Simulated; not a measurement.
`C=N[SiH2]NC` and `CN[SiH2]C=O` differ in one atom or group.

PBE0-D4/def2-TZVP geometries, multiplicity 1. Each molecule was computed in one conformer, which needn't be the lowest.

| property | `C=N[SiH2]NC` |
| --- | --- |
| size of the dipole moment (ωB97M-V/def2-TZVPP) / D | 1.21 |
| HOMO–LUMO gap (ωB97M-V/def2-TZVPP) / eV | 10.53 |
| HOMO energy (PBE/def2-TZVPP) / eV | -5.43 |
| size of the dipole moment (PBE/def2-TZVPP) / D | 1.16 |
| HOMO–LUMO gap (PBE/def2-TZVPP) / eV | 3.53 |
| LUMO energy (PBE0/def2-TZVPP) / eV | -0.78 |

(1) What does the change do to each property? (Best estimate.)

Answers

(1) The calculation gave: 
```
                                          property  `CN[SiH2]C=O`  shift
size of the dipole moment (ωB97M-V/def2-TZVPP) / D           1.62   0.41
           HOMO–LUMO gap (ωB97M-V/def2-TZVPP) / eV           9.75  -0.78
                 HOMO energy (PBE/def2-TZVPP) / eV          -5.10   0.33
    size of the dipole moment (PBE/def2-TZVPP) / D           1.52   0.36
               HOMO–LUMO gap (PBE/def2-TZVPP) / eV           2.60  -0.93
                LUMO energy (PBE0/def2-TZVPP) / eV          -1.34  -0.56
```

With PBE0 the HOMO rises by 0.29 eV and the LUMO falls by 0.56 eV, so the gap narrows by about 0.85 eV. PBE moves the HOMO by 0.33 eV and ωB97M-V by 0.32 eV. Dipoles are sizes alone; their direction can turn.

Positive LUMOs are unbound, so they and the gaps depend on the basis.

Wall-clock times of runs on species here (12 to 13 atoms): PBE0-D4/def2-TZVPP single point (2 runs), 2.4 to 2.6 s each; wB97M-V/def2-TZVPP single point (2 runs), 9.5 to 11 s each; PBE0-D4/def2-TZVP relaxation (2 runs), 37 to 41 s each. They ran on 4 threads of Arm Neoverse V2. The hosts were shared, and the program was a development build.
